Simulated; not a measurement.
Reactions of C2H6BCl (`BCCCl`).

Calculated with an electronic-structure code (gas phase, PBE0-D4/def2-TZVP geometries, no zero-point term in ΔE). CBS: MP2 limit from def2 TZ/QZ plus the TZ coupled-cluster correction, frozen cores. This one scheme is used for every species. DFT in def2-TZVPP. For Br outer-core shells are correlated without core-valence functions, which leaves a few kJ/mol of doubt a bond. Scalar relativity is left out up to krypton. Each species was taken in one conformer, which may not be the lowest.

```
                                                   reaction  PBE-D4 (kJ/mol)  B2PLYP (kJ/mol)
          `BCCCl` + `C#CC[SiH3]` → `BC([SiH3])C#C` + `CCCl`              -24              -20
                              `BCCCl` + HBr → `BCCBr` + HCl               -8               -8
        `BCCCl` + `N=C([SiH3])S` → `BSC(=N)[SiH3]` + `CCCl`             -103              -99
                        `BCCCl` + propane → `CCCCCCl` + BH₃               53               49
                      `BCCCl` + `CCCl` → `CC(Cl)CCCl` + BH₃               45               41
          `BCCCl` + `C=CCC[SiH3]` → `BCC[SiH3]` + `C=CCCCl`                2                2
`BCCCl` + `[SiH3]C[SiH2]Cl` → `BC([SiH3])[SiH2]Cl` + `CCCl`              -34              -27
                  `BCCCl` + `N[SiH3]` → `BCN[SiH3]` + `CCl`               40               44
                              `BCCCl` + CH₄ → `CCCl` + `BC`                1                0
            `BCCCl` + `CCN[SiH3]` → `BN([SiH3])CC` + `CCCl`             -148             -147
```

(1) Give the CCSD(T)/CBS values in the same order. (Best estimate.)

Largest T1 diagnostic: 0.015, for `BSC(=N)[SiH3]`.

Results:

(1) The program gave: -21, -10, -99, 43, 34, 2, -31, 48, 2, -148 kJ/mol.

Wall times of runs on species here (2 to 17 atoms): PBE-D4/def2-TZVPP single point (25 runs), 0.25 to 9.5 s each on 2 to 4 threads, plus one NVIDIA H100 GPU for 2 of the runs; PBE0-D4/def2-TZVP vibrational analysis (18 runs), 1.5 s to 7.2 min each on 2 to 4 threads, plus one NVIDIA H100 GPU for one of the runs. They ran on various AMD EPYC, Arm Neoverse and Intel Xeon processors (where recorded). Some hosts and some GPUs were shared, and the program was a development build.
